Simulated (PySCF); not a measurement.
# Structure from NMR data

An unknown has the formula C8H8SSi. Its calculated NMR data are:

1H NMR (500 MHz, computed): δ 7.66 (d, 1H), 7.22 (d, 1H), 6.92 (m, 1H), 6.84 (m, 1H), 6.28 (m, 1H), 4.92 (m, 2H), 3.34 (br s, 1H).

13C{1H} NMR (computed): δ 156.6 (CH), 147.3 (C), 137.3 (C), 136.7 (C), 132.4 (CH), 131.7 (CH), 130.9 (CH), 129.3 (CH).

Averaged over atoms made equivalent by symmetry, fast rotation or ring inversion, non-relativistic Hamiltonian, single conformer, no solvent model. Shielding tensors at PBE/pcSseg-1 (GIAO); geometry from PBE0-D3(BJ)/def2-SVP; PySCF 2.14.0 with density-fitted response routines.

References, each an isolated molecule treated in the same way: 1H (31.20 ppm) and 13C (180.03 ppm) vs TMS.

Q: Propose a structure and justify it.

A: 
- Rings plus π bonds: 6.
- 8 carbon signals for 8 carbons: no two carbons are equivalent.
- Carbon types of the structure: 3 × C, 5 × CH, leaving 3 H on heteroatoms.
- δC 156.6, 129.3: alkene CH; an sp2 carbon of a C=C bond.
- δC 147.3, 136.7: substituted aromatic carbon.
- δC 137.3: aromatic carbon bearing sulfur.
- δC 132.4, 131.7, 130.9: aromatic CH; the aromatic region.
- δH 7.66, 6.28: hydrogen on an alkene CH; olefinic region.
- δH 7.22, 6.92, 6.84: hydrogen on an aromatic CH; it sits in the deshielding region of the aromatic ring current.
- δH 3.34: hydrogen on a thiol sulfur; exchangeable, gas-phase position.

The compound is SMILES Sc1cccc2c1C=C[SiH2]2.

This is the structure that produced the data.

The OH or NH signal is concentration- and solvent-dependent in practice; the value given is the gas-phase one. Shifts are as computed. Against solution values, carbons near 30 ppm lie about +2 ppm off and those near 130 ppm about +2 ppm. Of 1211 compounds with measured shifts, 218 miss one by over three times the rms of a fit or turn the order of signals round; such compounds aren't used in these exercises. Multiplicities follow the n + 1 count of equivalent neighbours, as no J values were calculated; m marks all less simple cases, F and P coupling included.

Timing: the PBE/pcSseg-1 NMR shielding run behind this (18 atoms in its input) needed 3.5 min on one thread of Intel Xeon at 2.5 GHz, with a peak memory of 0.84 GiB. The host was shared with other jobs.
